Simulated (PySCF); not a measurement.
Point-charge models of Mo(IH)(CO)5 (`[O+]#[C-]->[Mo](<-[C-]#[O+])(<-[C-]#[O+])(<-[C-]#[O+])(<-[C-]#[O+])<-[c-]1[nH]cc[nH+]1`) against its computed dipole.

Coordinates (PBE0-D3(BJ)/def2-SVP, Å) and charges (e) from the PBE0/pcSseg-1 (def2-TZVP on Mo) density (PySCF):

```
atom       x       y       z  Mulliken  ESP-fitted
 Mo1  -0.004  -0.001  -1.391   -0.7029     -2.1567
  C2  -0.008   0.001   0.825   +0.3625     +0.3398
  N3  -0.679  -0.815   1.671   -0.4276     -0.1612
  C4  -0.443  -0.523   2.998   +0.0686     -0.2337
  C5   0.418   0.527   2.999   +0.0686     -0.2116
  N6   0.660   0.817   1.673   -0.4278     -0.1855
  H7  -1.284  -1.553   1.334   +0.2263     +0.3176
  H8  -0.894  -1.074   3.817   +0.1292     +0.2285
  H9   0.867   1.079   3.820   +0.1292     +0.2250
 H10   1.264   1.556   1.337   +0.2263     +0.3234
 C11   0.000  -0.005  -3.405   +0.3293     +0.6007
 O12   0.002  -0.009  -4.554   -0.2487     -0.3191
 C13   2.036   0.009  -1.374   +0.3066     +0.6153
 O14   3.183   0.022  -1.365   -0.2366     -0.3052
 C15  -2.043  -0.004  -1.383   +0.3068     +0.6142
 O16  -3.190  -0.009  -1.378   -0.2367     -0.3054
 C17  -0.015   2.037  -1.387   +0.3016     +0.6152
 O18  -0.018   3.185  -1.383   -0.2378     -0.3079
 C19   0.005  -2.039  -1.381   +0.3008     +0.6151
 O20   0.004  -3.186  -1.374   -0.2377     -0.3085
```

Compute μ = Σ q r for each scheme (1 e·Å = 4.803 D) and compare with the dipole of the full density.

The full density gives (-0.01, 0.00, 7.89) D, 7.89 D in size; dipole vectors point from the negative to the positive end.

```json
{"scheme": "Mulliken", "μx": "-0.01", "μy": "0.01", "μz": "7.14", "size (D)": "7.14", "share of the full size (%)": "90", "angle to the full dipole (°)": "0"}
{"scheme": "ESP-fitted", "μx": "-0.01", "μy": "0.00", "μz": "7.93", "size (D)": "7.93", "share of the full size (%)": "100", "angle to the full dipole (°)": "0"}
```

Which set comes closest?

Length of the difference vector: ESP-fitted 0.04 D, Mulliken 0.76 D. Closest: ESP-fitted. The schemes that divide the density aren't constrained to reproduce the dipole.

With the origin at the mean of the coordinates, (-0.007, 0.001, 0.005) Å, which are the largest single terms, by size, of the Mulliken dipole along the direction of the full one?

O12 +5.45, C11 -5.39, Mo1 +4.71, N6 -3.43, N3 -3.42 D; all 20 atoms together +7.14 D. The single terms depend on the origin, their sum doesn't.

Give the size of the full dipole in other units.

7.89 D = 3.106 au = 1.644 e·Å = 26.33 × 10⁻³⁰ C·m.

Geometry: PBE0-D3(BJ)/def2-SVP; no solvent, vibrations or thermal averaging. Atoms past krypton carry effective core potentials; spin–orbit coupling is left out.

Run time: the PBE0/pcSseg-1 Mo:def2-TZVP NMR shielding run behind this (20 atoms in its input) needed 2.2 min on 2 threads of Intel Xeon Platinum 8259CL, with a peak memory of 2.5 GiB. The host was shared with other jobs.
